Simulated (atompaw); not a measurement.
**W (Z = 74) PAW (atompaw): all-electron and pseudo phase curves**

atompaw 4.2.0.5 input, output lines left out:

```
W 74
LDA-PW scalarrelativistic loggrid 2001 logderivrange -8 5 326
6 6 5 4 0 0
6 0 1.5
6 1 0
5 2 4
0 0 0
c
c
c
c
v
v
c
c
c
v
v
c
c
v
c
2
2.95 2.80 2.80 2.45
n
n
y
1.33
n
custom rrkj vanderbiltortho besselshape
bessel
1.75
2.95
2.25
2.95
2.95
2.95
```

The phase is arctan(r·u′/u) with u = r·R(r), unwrapped; energies in Ry, scanned from -8 to 5 Ry. A pole is an energy at which the radial function vanishes at the test radius. The pseudo phase is shifted by a multiple of π to meet the all-electron one at the reference energy, and phase errors are pseudo minus all-electron; the curves can meet again beyond the range given. Levels narrower than the energy grid can be missing from the lists of poles.

For each channel, where are the poles, and over which energies does the pseudopotential scatter like the atom?

```
channel  radius (bohr)  reference energy (Ry)  poles, all-electron  poles, pseudo  unbroken range about the reference energy with phases within 0.05 rad  phase error 1 Ry above the reference energy (rad)
      s           2.97                  -0.67          -6.10, 0.82    -6.10, 0.72                                                              below 1.9                                             -0.011
      p           2.97                  -0.30          -3.42, 2.15    -3.42, 2.26                                                              below 3.9                                             +0.005
      d           2.97                  -0.60          -0.26, 4.52          -0.26                                                        the whole range                                             +0.003
```

Phases in the d channel:

| E (Ry) | all-electron | pseudo |
| --- | --- | --- |
| -8.00 | 1.449 | 1.451 |
| -7.52 | 1.445 | 1.448 |
| -7.04 | 1.440 | 1.443 |
| -6.56 | 1.435 | 1.438 |
| -6.08 | 1.430 | 1.433 |
| -5.60 | 1.423 | 1.427 |
| -5.12 | 1.416 | 1.419 |
| -4.64 | 1.407 | 1.411 |
| -4.16 | 1.397 | 1.401 |
| -3.68 | 1.385 | 1.389 |
| -3.20 | 1.368 | 1.373 |
| -2.72 | 1.347 | 1.352 |
| -2.24 | 1.316 | 1.321 |
| -1.76 | 1.263 | 1.269 |
| -1.28 | 1.140 | 1.147 |
| -0.80 | 0.245 | 0.254 |
| -0.32 | -1.530 | -1.528 |
| 0.16 | -1.735 | -1.732 |
| 0.64 | -1.870 | -1.868 |
| 1.12 | -2.081 | -2.080 |
| 1.60 | -2.688 | -2.683 |
| 2.08 | -3.903 | -3.868 |
| 2.56 | -4.368 | -4.336 |
| 3.04 | -4.532 | -4.501 |
| 3.52 | -4.615 | -4.583 |
| 4.00 | -4.669 | -4.634 |
| 4.48 | -4.710 | -4.669 |
| 4.96 | -4.744 | -4.695 |

The atompaw run behind this took 14 s (wall time) on one thread (processor not recorded).
